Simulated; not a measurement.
Values are calculated unless marked as measured or tabulated.
Task: Mean orbital radii <r> (bohr) of neutral radium, [Rn] 7s2, of relativity; Dirac values are averaged over j with weights 2j + 1. Spin-unpolarised spherical Kohn-Sham, PBEsol, point nucleus unless stated (finite: rms radius 5.7211 fm), a radial shooting solver on a logarithmic mesh with Libxc functionals. A level marked "c x" has the speed of light scaled by that factor.

shell       non-rel.
4s            0.3882
4p            0.3887
4d            0.3875
4f            0.3806
5s            0.8207
5p            0.8626
5d            0.9850
6s             1.878
6p             2.143
7s             5.197
6d (empty)     3.595
7p (empty)     6.612

Give the values at the level "Dirac, finite nucleus".

Result: 
shell       Dirac, finite nucleus  change of magnitude (%)
4s                         0.3439                   -11.42
4p                         0.3668                    -5.63
4d                         0.3845                    -0.75
4f                         0.3883                    +2.01
5s                         0.7325                   -10.74
5p                         0.8224                    -4.67
5d                         0.9981                    +1.33
6s                          1.678                   -10.68
6p                          2.090                    -2.48
7s                          4.720                    -9.18
6d (empty)                  4.279                   +19.04
7p (empty)                  6.792                    +2.71

Of two timed runs behind this, the shorter took 0.13 s of wall time and the longer 0.18 s, on one thread (processor not recorded).
